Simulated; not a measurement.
Nudged elastic band run: Pd

input.yaml

```yaml
crystal:
  lattice:
    - [7.78, 0.0, 0.0]
    - [0.0, 5.501291, 0.0]
    - [0.0, 0.0, 16.125968]
  atoms:
    - { symbol: Pd, position: [0.25, 0.25, 0.0620118] }
    - { symbol: Pd, position: [0.75, 0.25, 0.0620118] }
    - { symbol: Pd, position: [0.25, 0.75, 0.0620118] }
    - { symbol: Pd, position: [0.75, 0.75, 0.0620118] }
    - { symbol: Pd, position: [-0.00234301, 0.00142069, 0.14433964] }
    - { symbol: Pd, position: [0.50235466, 0.00141381, 0.14433519] }
    - { symbol: Pd, position: [-0.00218416, 0.49879519, 0.14436494] }
    - { symbol: Pd, position: [0.50219631, 0.49878724, 0.1443583] }
    - { symbol: Pd, position: [0.24998037, 0.25027374, 0.23465156] }
    - { symbol: Pd, position: [0.75000487, 0.25018696, 0.23865913] }
    - { symbol: Pd, position: [0.24996024, 0.75050421, 0.22866664] }
    - { symbol: Pd, position: [0.74999782, 0.75001223, 0.2360528] }
    - { symbol: Pd, position: [0.00097097, 0.00187176, 0.31967068] }
    - { symbol: Pd, position: [0.49904269, 0.001886, 0.31967514] }
    - { symbol: Pd, position: [0.00105393, 0.49895802, 0.31952093] }
    - { symbol: Pd, position: [0.49891575, 0.49896467, 0.31952281] }
    - { symbol: Pd, position: [0.24999604, -0.24999609, 0.39565665] }
basis:
  ecutwfc: 420.0
kpoints:
  mp_grid: { grid: [2, 3, 1] }
hamiltonian:
  xc: pbe
scf:
  occupations: { method: fermi_dirac, width: 0.15 }
  lower_state_search: "off"
neb:
  images: 5
  f_tol: 0.05
  initial_path: linear
  max_iterations: 47
  optimiser: fire
  spring: { min: 2.0, max: 10.0 }
  constraints: [{ sites: [0, 1, 2, 3] }]
  final_atoms:
    - { symbol: Pd, position: [0.25, 0.25, 0.0620118] }
    - { symbol: Pd, position: [0.75, 0.25, 0.0620118] }
    - { symbol: Pd, position: [0.25, 0.75, 0.0620118] }
    - { symbol: Pd, position: [0.75, 0.75, 0.0620118] }
    - { symbol: Pd, position: [-0.00218416, -0.00120483, 0.14436494] }
    - { symbol: Pd, position: [0.50219631, -0.00121278, 0.1443583] }
    - { symbol: Pd, position: [-0.00234301, 0.50142067, 0.14433964] }
    - { symbol: Pd, position: [0.50235466, 0.50141379, 0.14433519] }
    - { symbol: Pd, position: [0.24996024, 0.25050419, 0.22866664] }
    - { symbol: Pd, position: [0.74999782, 0.25001221, 0.2360528] }
    - { symbol: Pd, position: [0.24998037, 0.75027372, 0.23465156] }
    - { symbol: Pd, position: [0.75000487, 0.75018694, 0.23865913] }
    - { symbol: Pd, position: [0.00105393, -0.001042, 0.31952093] }
    - { symbol: Pd, position: [0.49891575, -0.00103535, 0.31952281] }
    - { symbol: Pd, position: [0.00097097, 0.50187174, 0.31967068] }
    - { symbol: Pd, position: [0.49904269, 0.50188598, 0.31967514] }
    - { symbol: Pd, position: [0.24999604, 0.25000389, 0.39565665] }
  order_check: true
```

Launched with:

```bash
$ dft run input.yaml --threads 4 --pin off --max-ram 10240MiB --backend cpu --events-out ev --progress --plain --runs-dir out
```

Output, in part (warnings, iteration lines):

```
NEB end point (image 0): max|allowed force component| = 1.228e-2 eV/Å (the criterion of neb.relax_end_points is 1.000e-2)
NEB end point (image 6): max|allowed force component| = 1.228e-2 eV/Å (the criterion of neb.relax_end_points is 1.000e-2)
NEB iter   1: max|band force component| = 2.827e0 eV/Å  barrier→ = 1.1725 eV  barrier← = 1.1725 eV  Δτ_max = 0.0448 Å  (77 SCF iters)
NEB iter   2: max|band force component| = 1.692e0 eV/Å  barrier→ = 0.8574 eV  barrier← = 0.8574 eV  Δτ_max = 0.0713 Å  (48 SCF iters)
NEB iter   3: max|band force component| = 8.061e-1 eV/Å  barrier→ = 0.6362 eV  barrier← = 0.6362 eV  Δτ_max = 0.0711 Å  (48 SCF iters)
NEB iter   4: max|band force component| = 7.025e-1 eV/Å  barrier→ = 0.6650 eV  barrier← = 0.6650 eV  Δτ_max = 0.0031 Å  (50 SCF iters)
NEB iter   5: max|band force component| = 6.487e-1 eV/Å  barrier→ = 0.6543 eV  barrier← = 0.6543 eV  Δτ_max = 0.0060 Å  (33 SCF iters)
NEB iter   6: max|band force component| = 5.456e-1 eV/Å  barrier→ = 0.6358 eV  barrier← = 0.6358 eV  Δτ_max = 0.0084 Å  (34 SCF iters)
NEB iter   7: max|band force component| = 4.014e-1 eV/Å  barrier→ = 0.6144 eV  barrier← = 0.6144 eV  CI = image 3  Δτ_max = 0.0101 Å  (38 SCF iters)
NEB iter   8: max|band force component| = 2.777e-1 eV/Å  barrier→ = 0.5955 eV  barrier← = 0.5955 eV  CI = image 3  Δτ_max = 0.0108 Å  (39 SCF iters)
NEB iter   9: max|band force component| = 2.074e-1 eV/Å  barrier→ = 0.5835 eV  barrier← = 0.5835 eV  CI = image 3  Δτ_max = 0.0101 Å  (39 SCF iters)
NEB iter  10: max|band force component| = 1.600e-1 eV/Å  barrier→ = 0.5797 eV  barrier← = 0.5797 eV  CI = image 3  Δτ_max = 0.0007 Å  (39 SCF iters)
NEB iter  11: max|band force component| = 1.501e-1 eV/Å  barrier→ = 0.5790 eV  barrier← = 0.5790 eV  CI = image 3  Δτ_max = 0.0013 Å  (23 SCF iters)
NEB iter  12: max|band force component| = 1.368e-1 eV/Å  barrier→ = 0.5777 eV  barrier← = 0.5777 eV  CI = image 3  Δτ_max = 0.0019 Å  (29 SCF iters)
NEB iter  13: max|band force component| = 1.333e-1 eV/Å  barrier→ = 0.5759 eV  barrier← = 0.5759 eV  CI = image 3  Δτ_max = 0.0024 Å  (30 SCF iters)
NEB iter  14: max|band force component| = 1.285e-1 eV/Å  barrier→ = 0.5739 eV  barrier← = 0.5739 eV  CI = image 3  Δτ_max = 0.0029 Å  (31 SCF iters)
NEB iter  15: max|band force component| = 1.224e-1 eV/Å  barrier→ = 0.5719 eV  barrier← = 0.5719 eV  CI = image 3  Δτ_max = 0.0033 Å  (31 SCF iters)
NEB iter  16: max|band force component| = 1.150e-1 eV/Å  barrier→ = 0.5699 eV  barrier← = 0.5699 eV  CI = image 3  Δτ_max = 0.0040 Å  (34 SCF iters)
NEB iter  17: max|band force component| = 1.051e-1 eV/Å  barrier→ = 0.5677 eV  barrier← = 0.5677 eV  CI = image 3  Δτ_max = 0.0048 Å  (35 SCF iters)
NEB iter  18: max|band force component| = 9.911e-2 eV/Å  barrier→ = 0.5652 eV  barrier← = 0.5652 eV  CI = image 3  Δτ_max = 0.0058 Å  (35 SCF iters)
NEB iter  19: max|band force component| = 1.015e-1 eV/Å  barrier→ = 0.5623 eV  barrier← = 0.5623 eV  CI = image 3  Δτ_max = 0.0069 Å  (38 SCF iters)
NEB iter  20: max|band force component| = 9.562e-2 eV/Å  barrier→ = 0.5590 eV  barrier← = 0.5590 eV  CI = image 3  Δτ_max = 0.0079 Å  (38 SCF iters)
NEB iter  21: max|band force component| = 8.252e-2 eV/Å  barrier→ = 0.5554 eV  barrier← = 0.5554 eV  CI = image 3  Δτ_max = 0.0088 Å  (40 SCF iters)
NEB iter  22: max|band force component| = 8.850e-2 eV/Å  barrier→ = 0.5520 eV  barrier← = 0.5520 eV  CI = image 3  Δτ_max = 0.0102 Å  (40 SCF iters)
NEB iter  23: max|band force component| = 9.401e-2 eV/Å  barrier→ = 0.5488 eV  barrier← = 0.5488 eV  CI = image 3  Δτ_max = 0.0120 Å  (41 SCF iters)
NEB iter  24: max|band force component| = 7.078e-2 eV/Å  barrier→ = 0.5452 eV  barrier← = 0.5452 eV  CI = image 3  Δτ_max = 0.0142 Å  (41 SCF iters)
NEB iter  25: max|band force component| = 6.303e-2 eV/Å  barrier→ = 0.5418 eV  barrier← = 0.5418 eV  CI = image 3  Δτ_max = 0.0172 Å  (43 SCF iters)
NEB iter  26: max|band force component| = 6.071e-2 eV/Å  barrier→ = 0.5397 eV  barrier← = 0.5397 eV  CI = image 3  Δτ_max = 0.0200 Å  (43 SCF iters)
NEB iter  27: max|band force component| = 5.561e-2 eV/Å  barrier→ = 0.5387 eV  barrier← = 0.5387 eV  CI = image 3  Δτ_max = 0.0004 Å  (43 SCF iters)
NEB iter  28: max|band force component| = 4.756e-2 eV/Å  barrier→ = 0.5386 eV  barrier← = 0.5386 eV  CI = image 3  Δτ_max = 0.0000 Å  (309 SCF iters)
```

The forces met the threshold. By the program's own check the climbing image is a first-order saddle point (lowest curvatures found: -1.13 and 0.26 eV/Å²). Limits of this set-up: coarse k mesh, thin slab, slab without dipole correction.

Final band (atoms are numbered from 1 in the order of the input):

```tsv
image	path coordinate (Å)	energy (eV)	Pd11–Pd17 (Å)	Pd9–Pd17 (Å)
0	0.00	0.00	2.69	3.78
1	0.73	0.21	2.70	3.34
2	1.17	0.46	2.77	3.07
3	1.55	0.54	2.88	2.88
4	1.93	0.46	3.07	2.77
5	2.37	0.21	3.34	2.70
6	3.10	0.00	3.78	2.69
```

The run took 29 min on 4 threads of Intel(R) Xeon(R) Platinum 8488C (Sapphire Rapids), with other jobs on the host, peak memory 5.1 GiB.
